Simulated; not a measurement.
Mo0.5-, 42.5 electrons, occupied as [Kr] 4d(up 2.5, down 2.5) 5s(up 1, down 0.5) (fractional occupations, a model configuration). Method: scalar-relativistic Kohn-Sham, PBE, spin-polarised, spherical densities, point nucleus; computed with a radial shooting solver on a logarithmic mesh with Libxc functionals.

X-ray form factor f0, the Fourier transform of the density (f0(0) = 42.5):

sin(theta)/lambda (1/angstrom)  f0 (electrons)
0.05                                    41.310
0.1                                     38.676
0.15                                    35.802
0.2                                     33.099
0.25                                    30.626
0.3                                     28.392
0.4                                     24.660
0.5                                     21.812
0.6                                     19.582
0.8                                     16.005
1                                       12.949
1.25                                     9.893
1.5                                      7.832
2                                        5.805

The run behind this took 0.21 s of wall time on one thread (processor not recorded).
